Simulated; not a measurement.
Compare A (`B/C(O)=C/C`) with its isomer B (`BC1(O)CC1`).

Gas-phase electronic energies from the program, PBE0-D4/def2-TZVP geometries. CCSD(T)/CBS adds triple-zeta CCSD(T) − MP2 to the extrapolated MP2 energy (def2 sets, frozen cores). DFT in def2-TZVPP. B3LYP here is the variant with VWN-RPA as its local correlation; programs differ in this. Each species was taken in one conformer, which may not be the lowest.

A:

Z-matrix (Å, degrees):
```
C
C 1 1.482
H 1 1.095 2 110.6
H 1 1.095 2 110.5 3 117.3
H 1 1.089 2 111.7 3 -121.4
C 2 1.351 1 125.8 3 121.7
H 2 1.084 1 118.2 3 -58.3
O 6 1.371 2 118.3 1 0.0
B 6 1.523 2 119.9 1 179.9
H 8 0.960 6 108.0 2 -179.9
H 9 1.194 6 119.6 2 0.1
H 9 1.202 6 120.4 2 -179.9
```

B:

```xyz
12

B    -0.533   -0.863   -0.905
C     0.624   -0.177   -0.238
O     1.439    0.724   -0.858
C     0.542    0.006    1.213
C    -0.702    0.510    0.512
H    -0.774   -0.555   -2.041
H    -1.088   -1.786   -0.389
H     1.266    0.668   -1.804
H     1.217    0.741    1.636
H     0.391   -0.878    1.821
H    -1.639    0.046    0.791
H    -0.744    1.562    0.262
```

Which isomer does CCSD(T)/CBS put lower? Give the gap. (Best estimate.)

Computed: A, by 13.8 kcal/mol.

Give E(B) − E(A) in kcal/mol with r2SCAN-D4, ωB97M-V, B2PLYP, B3LYP, HF/def2-TZVPP, PBE-D4, B3LYP-D4. (An estimate is asked.)

Computed: r2SCAN-D4 12.4, ωB97M-V 11.9, B2PLYP 16.2, B3LYP 18.5, HF/def2-TZVPP 22.9, PBE-D4 11.7, B3LYP-D4 18.0. None reverses the order clearly.

Largest T1 diagnostic: 0.012.

In def2-TZVPP, CCSD(T) changes the Hartree–Fock value by −9.4 kcal/mol (the triples alone add −0.8 kcal/mol) and MP2 changes it by −12.6 kcal/mol. From PBE to PBE0 (25 % exact exchange), in def2-TZVPP and without D4, E(B) − E(A) moves by −1.0 kcal/mol.

Wall-clock times of runs on species here (12 atoms): PBE-D4/def2-TZVPP single point (2 runs), 2.4 to 2.8 s each; PBE0-D4/def2-TZVPP single point (2 runs), 2.5 to 2.7 s each; B3LYP-D4/def2-TZVPP single point (2 runs), 4.1 to 4.4 s each; wB97M-V/def2-TZVPP single point (2 runs), 10 to 11 s each; PBE0-D4/def2-TZVP relaxation (2 runs), 40 to 96 s each; CCSD(T)/def2-TZVPP single point (2 runs), 2.2 to 2.7 min each. They ran on 4 threads of Arm Neoverse V1. The hosts were shared, and the program was a development build.
